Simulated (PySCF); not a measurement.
**From computed data to an observable: chemical shift, span and skew from a shielding tensor**

KF, SMILES [F][K]. Atoms are numbered in the order given.

```xyz
2

K      0.0000     0.0000    -0.7076
F      0.0000     0.0000     1.4939
```
Charge 0, spin multiplicity 1.

Geometry optimised at PBE0-D3(BJ)/def2-TZVPD.

GIAO shieldings from KT2/pcSseg-2 (PySCF), non-relativistic, no solvent. The symmetric part of the tensor of F2 has the principal values 92.3, 92.3, 485.7 ppm. The same nucleus in CFCl3 has σ = 125.1 ppm at this level (PySCF, at its B3LYP-D3(BJ)/def2-TZVP geometry).

**Question.** Work out the isotropic shielding, the ¹⁹F shift against CFCl3, the span and the skew.

**Answer.** 
σ(iso) = (σ11 + σ22 + σ33)/3 = 223.4 ppm. δ = σ(ref) − σ(iso) = 125.1 − (223.4) = -98.3 ppm.
Span Ω = σ33 − σ11 = 393.4 ppm. Skew κ = 3(σ(iso) − σ22)/Ω = 1.00, an axial tensor. Free tumbling of the molecule averages the tensor to δ; in isolated KF molecules held still at random orientations, the shielding alone would spread this spin-1/2 line over Ω. Neither value describes crystalline KF (rock salt), whose cubic fluoride site has no span, or the solvated fluoride ion in water.
